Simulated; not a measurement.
Input (CAM-B3LYP/def2-TZVPD):

Input:
```yaml
crystal:
  periodic: [false, false, false]
  atoms:
    - {symbol: Be, position_ang: [-0.00000000, -0.00000000, -1.33525805]}
    - {symbol: H, position_ang: [-0.00000000, -0.00000000, -2.65794029]}
    - {symbol: Cl, position_ang: [0.00000000, 0.00000000, 0.47052779]}
basis:
  gaussian:
    orbitals: def2-TZVPD
hamiltonian:
  xc: {name: CAM-B3LYP}
magnetization: {spin_polarized: true, initial_magnetization: 2}
```

Output:

```
Functional definition: CAM-B3LYP
integrals: 0.02 GiB planned
504 factors; their error is unknown
integrals: 0.05 GiB planned
183 factors; integrals over basis functions are off by at most 8.4e-5 eV
mean field: 0.23 GiB planned
mean field evaluation 1: about -12932.7293 eV, gradient 9.6e0 eV
mean field evaluation 2: about -12929.2411 eV, gradient 2.4e1 eV
mean field evaluation 4: about -12933.5048 eV, gradient 3.7e0 eV
mean field evaluation 8: about -12933.6538 eV, gradient 5.5e-2 eV
mean field evaluation 16: about -12933.6716 eV, gradient 5.0e-4 eV
mean field evaluation 32: about -12935.1649 eV, gradient 6.9e-2 eV
mean field evaluation 64: about -12935.1594 eV, gradient 3.2e-1 eV
mean field -12935.16522185 eV, -475.3585541331 hartree, gradient 5.4e-6 eV, S^2 2.001118; 4 other end points of the search recorded, 0 dependent functions left out
reference -12935.16533694 eV, -475.3585583625 hartree; 12, 10 occupied and 65, 67 virtual orbitals, 504 factors
Total energy: -12935.16533694 eV, -475.3585583625 hartree
```
